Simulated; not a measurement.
All-electron atom: Cl in [Ne] 3p5 3d2 (not the ground configuration). Calculated with a radial shooting solver on a logarithmic mesh with Libxc functionals: non-relativistic Kohn-Sham, r2SCAN, spin-polarised, spherical densities, point nucleus; open shells are filled with parallel spins first; meta-GGA in the generalised Kohn-Sham scheme.

Unscreened Slater integrals over Kohn-Sham orbitals (eV). They are taken over the spin-up orbitals. Empty in this configuration: 3s.

| integral | value |
|---|---|
| F0(3d,3d) | 6.8624 |
| F2(3d,3d) | 2.8540 |
| F4(3d,3d) | 1.7226 |
| F0(3d,3p) | 9.3000 |
| F2(3d,3p) | 3.6745 |
| G1(3d,3p) | 4.3701 |
| G3(3d,3p) | 2.5506 |
| F0(3d,2p) | 10.670 |
| F2(3d,2p) | 0.98492 |
| G1(3d,2p) | 0.51373 |
| G3(3d,2p) | 0.28746 |
| F0(3d,2s) | 10.663 |
| G2(3d,2s) | 0.42439 |
| F0(3d,3s) | 9.5813 |
| G2(3d,3s) | 3.0286 |
| F0(3p,3p) | 14.782 |
| F2(3p,3p) | 7.4650 |
| F0(3p,2p) | 20.143 |
| F2(3p,2p) | 3.4290 |
| G0(3p,2p) | 1.3520 |
| G2(3p,2p) | 1.3552 |
| F0(3p,2s) | 19.899 |
| G1(3p,2s) | 1.0345 |
| F0(3p,3s) | 15.613 |
| G1(3p,3s) | 10.380 |
| F0(2p,2p) | 61.431 |
| F2(2p,2p) | 28.556 |
| F0(2p,2s) | 57.867 |
| G1(2p,2s) | 34.168 |
| F0(2p,3s) | 22.041 |
| G1(2p,3s) | 1.6166 |
| F0(2s,2s) | 55.514 |
| F0(2s,3s) | 21.833 |
| G0(2s,3s) | 1.2970 |
| F0(3s,3s) | 16.597 |

Derived for the open shells (J is the average intra-shell exchange parameter used in DFT+U). 3p: J = F2/5 = 1.493 eV. 3d: Racah B = F2/49 - 5 F4/441 = 0.03871 eV, C = 35 F4/441 = 0.1367 eV, C/B = 3.53, F4/F2 = 0.604, J = (F2 + F4)/14 = 0.3269 eV.

Cost: the run behind this needed 0.17 s on one thread (processor not recorded).
